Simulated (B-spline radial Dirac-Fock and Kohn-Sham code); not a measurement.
Method: ΔSCF Dirac-Fock with Breit, self-energy and vacuum polarisation, finite nucleus, configuration average. Computed with a radial finite-basis atomic code. Free atoms and ions in their tabulated ground configurations, energies from the vacuum level.

Question: Order these levels by binding energy, lowest first.
A. Kr⁶⁺ 1s
B. Md⁷⁺ 3p1/2
C. Er⁴⁺ 2p3/2
D. Cf⁺ 3p1/2
E. Bh²⁺ 3s
F. Au⁵⁺ 2p3/2

Answer: D (6365.6 eV), B (7136.4 eV), C (8418.8 eV), E (9034.3 eV), F (12002.5 eV), A (14428.3 eV).

Question: Order these levels by binding energy, lowest first.
A. Ti⁷⁺ 2s
B. I 3d3/2
C. Nb³⁺ 3p3/2
D. La⁵⁺ 3d3/2
E. Og 5d5/2
F. Lr 5s

Answer: E (400.0 eV), C (406.2 eV), F (527.3 eV), B (639.7 eV), A (721.3 eV), D (919.9 eV).

Question: Order these levels by binding energy, lowest first.
A. Zn 2s
B. W⁴⁺ 4s
C. Tl⁴⁺ 4s
D. Np⁵⁺ 4f7/2
E. Ac⁺ 4p3/2
F. Ba 3p3/2

Answer: D (471.7 eV), B (656.2 eV), C (909.7 eV), E (945.3 eV), F (1074.5 eV), A (1206.3 eV).

Question: Order these levels by binding energy, lowest first.
A. Sm⁵⁺ 3p3/2
B. Nd 3p3/2
C. Dy⁷⁺ 3p1/2
D. Ba⁶⁺ 3s
E. Lr²⁺ 4p1/2
F. Lr⁵⁺ 4p1/2

Answer: B (1304.8 eV), D (1378.6 eV), A (1513.1 eV), C (1956.1 eV), E (1995.1 eV), F (2047.6 eV).

Question: Order these levels by binding energy, lowest first.
A. Ra⁴⁺ 1s
B. Pt³⁺ 1s
C. Re²⁺ 1s
D. Os⁺ 1s
E. Np⁷⁺ 1s
F. Hg 1s

Answer: C (71700.2 eV), D (73886.8 eV), B (78437.0 eV), F (83104.6 eV), A (103956.9 eV), E (118768.1 eV).
